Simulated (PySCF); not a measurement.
Numbering as in the mapped SMILES `[F:1][CH:2]([F:3])[O:4][C@@H:5]1[CH2:6][CH2:7][O:8][BH:9][O:10]1` (H(Xn): hydrogen on atom n). Ha(C6), Ha(C7) are cis to O4 on the ring; Hb(C6), Hb(C7) are trans to O4 on the ring.

Level of theory: PBE/pcSseg-1 with gauge-including orbitals, geometry from PBE0-D3(BJ)/def2-SVP, in PySCF 2.14.0 with density-fitted response routines (non-relativistic, one conformer, in vacuum).

Referencing at the same level of theory: ¹³C, ¹H against TMS; ¹⁹F against CFCl3; ¹⁷O vs H2O; BF3·OEt2 for ¹¹B.

| atoms | nucleus | count | δ (ppm) |
| --- | --- | --- | --- |
| O8 | ¹⁷O | 1 | 147.0 |
| C6 | ¹³C | 1 | 35.6 |
| Hb(C7) | ¹H | 1 | 4.16 |
| Ha(C6) | ¹H | 1 | 1.88 |
| F1 | ¹⁹F | 1 | ? |
| C5 | ¹³C | 1 | ? |
| Hb(C6) | ¹H | 1 | 1.88 |
| Ha(C7) | ¹H | 1 | 4.08 |
| O10 | ¹⁷O | 1 | 186.3 |
| H(C5) | ¹H | 1 | 5.53 |
| F3 | ¹⁹F | 1 | ? |
| H(B9) | ¹H | 1 | ? |
| H(C2) | ¹H | 1 | 6.75 |
| O4 | ¹⁷O | 1 | 173.8 |
| C7 | ¹³C | 1 | 63.4 |
| C2 | ¹³C | 1 | ? |
| B9 | ¹¹B | 1 | 21.8 |

Question: Fill in the missing shifts.

Answer: 
- C2: 123.1 ppm, sp3 CH bonded to 2 F and O; 3 electronegative neighbours deshield it
- C5: 94.2 ppm, sp3 carbon bearing two oxygens; 2 electronegative neighbours deshield it
- H(B9): 4.20 ppm, hydrogen on a boron bonded to 2 O, in a 6-membered ring
- F1: -122.3 ppm, fluorine of a CF2 group
- F3: -125.8 ppm, fluorine of a CF2 group

Hydrogens on boron are broadened and split by ¹¹B (spin 3/2, 80 %) and 10B (spin 3). Shifts are as computed. Against solution values, carbons near 30 ppm lie about +2 ppm off and those near 130 ppm about +2 ppm. Of 1211 compounds with measured shifts, 218 miss one by over three times the rms of a fit or turn the order of signals round; such compounds aren't used in these exercises. Unscaled 19F shifts against computed CFCl3 carry errors that often reach 10 to 50 ppm. Experimental scales use liquid or dissolved standards, which lie at an offset from isolated H2O (liquid H2O: subtract about 36 ppm).

The PBE/pcSseg-1 NMR shielding run behind this (17 atoms in its input) took 80 s of wall time on one thread of Arm Neoverse N1, with a peak memory of 0.89 GiB. The host was shared, so the time is rough.
